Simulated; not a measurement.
The structure below was handed to an optimiser as a first guess. C5H11Si (intended: SMILES [CH2][Si](C)(C)C=C), positions of Si2 and C3 exchanged.

```xyz
17

C     -0.4799    -0.5895     2.0331
Si    -0.9105    -1.6302    -0.8458
C     -0.2219    -0.2026     0.2421
C     -1.1576     1.3900    -0.2533
C      1.6360    -0.0314    -0.0841
C      2.2371     1.0347    -0.5876
H     -1.4578    -0.7288     2.4571
H      0.3279    -0.7316     2.7264
H     -0.1229    -2.3222    -1.1309
H     -1.3661    -1.2484    -1.7550
H     -1.6665    -2.1972    -0.3077
H     -2.2286     1.2649    -0.1221
H     -0.8448     2.2337     0.3558
H     -0.9787     1.6417    -1.2937
H      2.2498    -0.8881     0.1705
H      3.3030     1.0847    -0.7512
H      1.6814     1.9203    -0.8536
```
Charge 0, spin multiplicity 2.

The numbers are results of PBE0/def2-TZVP, unrestricted, not measurements.

After 16 energy evaluations the energy has fallen by 279.9 kcal/mol and it rearranges. Against the start: Newly counted as bonds: C1–C3 (1.85 → 1.48 Å), C3–C4 (1.91 → 1.53 Å), C3–C5 (1.89 → 1.50 Å). The end point (C1): minimum.

Final geometry:
```xyz
17

C     -0.3568    -0.5244     1.7023
Si    -0.7609    -1.4900    -0.7635
C     -0.1316    -0.0332     0.3284
C     -0.9645     1.2030    -0.0023
C      1.3240     0.1008     0.0091
C      1.8986     1.0717    -0.6916
H     -1.3354    -0.4376     2.1577
H      0.3988    -1.1055     2.2160
H      0.0593    -2.7007    -0.5008
H     -0.6694    -1.1386    -2.2095
H     -2.1817    -1.7738    -0.4244
H     -2.0129     1.0443     0.2601
H     -0.6009     2.0650     0.5653
H     -0.9206     1.4532    -1.0649
H      1.9503    -0.7017     0.3960
H      2.9658     1.0632    -0.8777
H      1.3380     1.9045    -1.1003
```

Another start of this set ends 28.0 kcal/mol lower at this level (the intended structure, SMILES [CH2][Si](C)(C)C=C; C1). At the end point <S²> = 0.76. Bonds are judged by distance (1.2 times the sum of covalent radii, 1.32 for bridging hydrogen, 1.5 where pieces are held stiffly; atoms across a flat four-ring of two O, N, S or halogen bridges, and doubly bridged s-block atoms, are not joined).

The first relaxation and Hessian took roughly 27 core-minutes.
